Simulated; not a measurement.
The numbers below are computed, except where a source is named.
Species: Hs. Configuration: [Rn] 5f14 6d6 7s2. Level of theory: scalar-relativistic Kohn-Sham, PBE, spin-unpolarised, spherical densities, point nucleus; hard spherical wall at 5 bohr (a radial shooting solver on a logarithmic mesh with Libxc functionals).

Unscreened Slater integrals over Kohn-Sham orbitals (cm^-1). Empty in this configuration: 7p.

integral    value
F0(6d,6d)   99096
F2(6d,6d)   52098
F4(6d,6d)   34461
F0(6d,7s)   85300
G2(6d,7s)   33688
F0(6d,5f)  125320
F2(6d,5f)   34971
F4(6d,5f)   17014
G1(6d,5f)   12794
G3(6d,5f)   10938
G5(6d,5f)  8654.6
F0(6d,6p)  116460
F2(6d,6p)   54445
G1(6d,6p)   59189
G3(6d,6p)   36963
F0(6d,7p)   75061
F2(6d,7p)   32571
G1(6d,7p)   20274
G3(6d,7p)   15965
F0(7s,7s)   78020
F0(7s,5f)   97885
G3(7s,5f)  4235.5
F0(7s,6p)   93411
G1(7s,6p)   10954
F0(7s,7p)   70876
G1(7s,7p)   42279
F0(5f,5f)  247450
F2(5f,5f)  125330
F4(5f,5f)   83131
F6(5f,5f)   61595
F0(5f,6p)  178140
F2(5f,6p)   72681
G2(5f,6p)   37722
G4(5f,6p)   29425
F0(5f,7p)   83539
F2(5f,7p)   13807
G2(5f,7p)  3521.4
G4(5f,7p)  3162.2
F0(6p,6p)  152170
F2(6p,6p)   83195
F0(6p,7p)   80152
F2(6p,7p)   22198
G0(6p,7p)  4048.8
G2(6p,7p)  5658.7
F0(7p,7p)   66492
F2(7p,7p)   39468

Derived for the open shells (J is the average intra-shell exchange parameter used in DFT+U). 6d: Racah B = F2/49 - 5 F4/441 = 672.5 cm^-1, C = 35 F4/441 = 2735 cm^-1, C/B = 4.07, F4/F2 = 0.661, J = (F2 + F4)/14 = 6183 cm^-1.

Time and hardware: the calculation behind this needed 0.23 s on one thread (processor not recorded).
